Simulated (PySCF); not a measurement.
NMR parameters of GeH2Me(NMeEt)

GeH2Me(NMeEt), C4H13GeN, point group C1.

Cartesian coordinates in Å; atom numbers follow the order of the lines, from 1:
```xyz
19

Ge    0.693    1.285    0.266
H     1.270    1.043    1.690
H     1.870    1.477   -0.711
C    -0.474    2.845    0.314
H    -1.224    2.758    1.114
H    -0.991    2.962   -0.649
H     0.125    3.747    0.507
N    -0.257   -0.150   -0.389
C    -1.524   -0.480    0.209
C     0.463   -1.264   -0.967
C     1.040   -2.271    0.024
H    -2.148   -1.049   -0.506
H    -1.459   -1.088    1.136
H    -2.083    0.435    0.461
H    -0.218   -1.791   -1.664
H     1.279   -0.863   -1.593
H     1.566   -3.083   -0.502
H     1.758   -1.788    0.706
H     0.252   -2.730    0.641
```

GIAO calculations in PySCF 2.14 on the PBE0-D3(BJ)/def2-SVP structure: isolated species, non-relativistic, equivalent atoms averaged; basis pcSseg-1 (pcSseg-2 on Ge).

Problem. Give the isotropic shieldings (ppm) with B3LYP, PBE, PBE0.

Solution. 
| atoms | environment | B3LYP | PBE | PBE0 |
| --- | --- | --- | --- | --- |
| Ge1 | germanium bonded to C, N, 2 H | 1353 | 1328 | 1389 |
| N8 | nitrogen bonded to 2 C, Ge | 223.7 | 219.3 | 233.4 |
| C10 | carbon bonded to C, N, 2 H | 124.8 | 124.2 | 131.6 |
| C9 | carbon bonded to N, 3 H | 142.0 | 142.3 | 147.8 |
| C11 | carbon bonded to C, 3 H | 165.5 | 167.1 | 171.0 |
| C4 | carbon bonded to Ge, 3 H | 183.0 | 183.8 | 188.9 |
| H2/H3 | hydrogen on a germanium bonded to C, N | 26.64 | 26.19 | 26.50 |
| H15/H16 | hydrogen on a carbon bonded to C, N | 28.45 | 28.12 | 28.37 |
| H12/H13/H14 | hydrogen on a carbon bonded to N | 28.82 | 28.55 | 28.75 |
| H17/H18/H19 | hydrogen on a carbon bonded to C | 30.40 | 30.22 | 30.31 |
| H5/H6/H7 | hydrogen on a carbon bonded to Ge | 30.93 | 30.73 | 30.83 |
| HOMO–LUMO gap (eV) | – | 6.64 | 4.99 | 7.10 |

Problem. And the chemical shifts, against references computed in the same way?

Solution. 
| atoms | nucleus, reference | B3LYP | PBE | PBE0 |
| --- | --- | --- | --- | --- |
| N8 | 15N, NH3 | 39.9 | 45.8 | 32.3 |
| C10 | 13C, TMS | 54.4 | 55.8 | 52.8 |
| C9 | 13C, TMS | 37.3 | 37.7 | 36.6 |
| C11 | 13C, TMS | 13.7 | 12.9 | 13.4 |
| C4 | 13C, TMS | -3.7 | -3.8 | -4.4 |
| H2/H3 | 1H, TMS | 4.74 | 5.01 | 4.76 |
| H15/H16 | 1H, TMS | 2.94 | 3.08 | 2.90 |
| H12/H13/H14 | 1H, TMS | 2.56 | 2.65 | 2.52 |
| H17/H18/H19 | 1H, TMS | 0.98 | 0.97 | 0.96 |
| H5/H6/H7 | 1H, TMS | 0.45 | 0.46 | 0.44 |

Problem. Which part of the shielding of Ge1 depends on the functional?

Solution. Diamagnetic: B3LYP 2761, PBE 2761, PBE0 2761 ppm; paramagnetic: B3LYP -1408, PBE -1433, PBE0 -1373 ppm. The diamagnetic part, set mainly by inner electrons, hardly moves; the paramagnetic part goes with low-lying magnetically allowed excitations and carries the spread.

Problem. What couplings does PBE/pcJ-1 (pcSseg-1 on Ge) (spin–dipole term only in couplings to heteroatoms) give?

Solution. 1J(C10,H15) = 125.7, 1J(C9,H12) = 125.5, 1J(C4,H5) = 124.4, 1J(C11,H17) = 119.9, 1J(C10,C11) = 30.9, 1J(N8,C9) = -4.7, 1J(N8,C10) = -4.3, 2J(H2,H3) = 18.1, 2J(H15,H16) = -14.1, 2J(H17,H18) = -12.2, 2J(H5,H6) = -11.8, 2J(H12,H13) = -11.0, 2J(H2,C4) = 9.6, 2J(H2,N8) = -3.6 Hz (averaged over equivalent pairs; isotopes 13C, 1H, 15N).

Relativistic effects, spin–orbit coupling among them, are left out; they matter for Ge and for the light atoms bonded to it. Experimental scales use liquid or dissolved standards, which lie at an offset from isolated NH3 (liquid NH3: subtract about 20 ppm).

Wall times with 19 atoms in the input: B3LYP/pcSseg-1 Ge:pcSseg-2 NMR shielding, 72 s; PBE0/pcSseg-1 Ge:pcSseg-2 NMR shielding, 1.7 min; PBE/pcSseg-1 Ge:pcSseg-2 NMR shielding, 2 min; PBE/pcJ-1 Ge:pcSseg-1 indirect spin-spin coupling, 2.5 min. They ran on one thread of AMD EPYC. The times give a sense of scale, and aren't a controlled comparison. The hosts were shared, so the times are rough.
